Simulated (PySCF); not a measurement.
Excitations are Tamm–Dancoff values on a coarser integration grid. The basis has no diffuse functions, so Rydberg states are missing or too high.

Z-matrix (Å, degrees):
```
C
C 1 1.3224
H 1 1.0836 2 120.22
H 2 1.0845 1 118.03 3 0.01
C 2 1.4943 4 116.08 1 -180.00
H 5 1.0892 2 112.65 4 -179.43
H 5 1.0922 6 107.86 2 -122.56
H 5 1.0922 6 107.82 7 -114.89
C 1 1.4955 3 114.24 2 -179.99
F 9 1.3886 1 109.44 3 -0.56
H 9 1.0924 10 107.18 1 121.81
H 9 1.0925 11 108.61 10 -115.51
```
Charge 0, spin multiplicity 1.

**Question.** Estimate the dipole moment, T1 excitation (TDA), brightest of the four lowest singlets (TDA), HOMO and LUMO that CAM-B3LYP-D3(BJ)/def2-TZVP (PySCF) returns for this input.

**Answer.** 
```yaml
dipole_moment: 2.23 D
T1 excitation (TDA): 4.36 eV
brightest of the four lowest singlets (TDA): 7.66 eV
HOMO: -8.65 eV
LUMO: 1.41 eV
```
